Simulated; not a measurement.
# What each rung costs, and what it gives

Saddle point of C₂H₁₁AlOSi, closed shell (C₂H₇AlO ([CH3][Al]([CH3])[OH]) + SiH₄ → CH₇AlOSi ([CH3][Al]([OH])[SiH3]) + CH₄; bonds formed: Al1–Si6, C2–H5; bonds broken: Al1–C2, H5–Si6), PBE0-D4/def2-TZVP structure:

| atom | x (Å) | y (Å) | z (Å) |
| --- | --- | --- | --- |
| Al1 | -0.2458 | 0.5921 | -0.2873 |
| C2 | 1.6969 | 0.7692 | 0.4734 |
| C3 | -0.2874 | -0.1896 | -2.0667 |
| O4 | -1.0792 | 1.9736 | 0.2660 |
| H5 | 0.6097 | -0.1926 | 0.9190 |
| Si6 | -0.7798 | -1.4091 | 1.3775 |
| H7 | 1.9984 | 0.8368 | 1.5197 |
| H8 | 1.7222 | 1.8034 | 0.0949 |
| H9 | 2.4146 | 0.1641 | -0.0806 |
| H10 | 0.1219 | 0.5082 | -2.8044 |
| H11 | -1.3065 | -0.4340 | -2.3786 |
| H12 | 0.3028 | -1.1085 | -2.1131 |
| H13 | -2.0202 | 2.1035 | 0.1721 |
| H14 | -0.6586 | -1.2655 | 2.8557 |
| H15 | -2.2419 | -1.4050 | 1.0598 |
| H16 | -0.2469 | -2.7463 | 0.9927 |

Barriers are electronic and count from the start structure reached by relaxing down the imaginary mode.

Program: an electronic-structure code. Basis: as named in each row. Cores are frozen in the correlated methods. B3LYP uses VWN-RPA correlation. Extrapolation: Hartree–Fock as exp(−7.88 √X), correlation as X^−2.97.

Times are rough, for one single point on 8 threads of a shared host (Arm Neoverse V2).

The estimate by CCSD(T) at an estimated basis limit (MP2 extrapolated from triple and quadruple zeta, plus CCSD(T) − MP2 in triple zeta) is 41.46 kcal/mol.

```tsv
method	basis	time (s)	barrier (kcal/mol)	method less estimate
HF	STO-3G	under 1	87.91	46.45
PBE-D4	STO-3G	under 1	51.67	10.21
SPW92	def2-SVP	under 1	25.33	-16.13
B3LYP-D4	6-31G	under 1	40.47	-0.99
PBE-D4	def2-SVP	under 1	30.24	-11.22
PBE0-D4	def2-SVP	under 1	34.84	-6.61
SPW92	def2-TZVPP	1	26.34	-15.11
PBE-D4	def2-TZVPP	2	30.59	-10.87
BLYP-D4	def2-TZVPP	2	36.37	-5.09
BHLYP-D4	def2-TZVPP	2	44.99	3.53
B3LYP-D4	def2-TZVPP	2	39.41	-2.05
PBE0-D4	def2-TZVPP	3	34.84	-6.62
CAM-B3LYP-D4	def2-TZVPP	3	42.10	0.64
r2SCAN-D4	def2-TZVPP	3	33.89	-7.56
wB97M-V	def2-SVP	4	41.87	0.41
r2SCAN0-D4	def2-TZVPP	4	37.29	-4.17
PBE-QIDH	def2-TZVPP	5	39.56	-1.89
B2PLYP	def2-TZVPP	5	41.46	0.01
CCSD(T)	def2-SVP	6	44.55	3.09
wB97X-V	def2-TZVPP	6	41.88	0.42
B97M-V	def2-TZVPP	7	36.76	-4.69
wB97M-V	def2-TZVPP	7	42.39	0.93
RPA on PBE	def2-TZVPP	7	41.82	0.37
MP2	def2-QZVPP	22	41.52	0.07
CCSD(T)	def2-TZVPP	220	42.06	0.60
```

All methods are single points on the PBE0-D4 structures.

The T1 diagnostic stays at or below 0.012.

Labels in which every atom is bracketed show which atoms are joined, not bond orders.
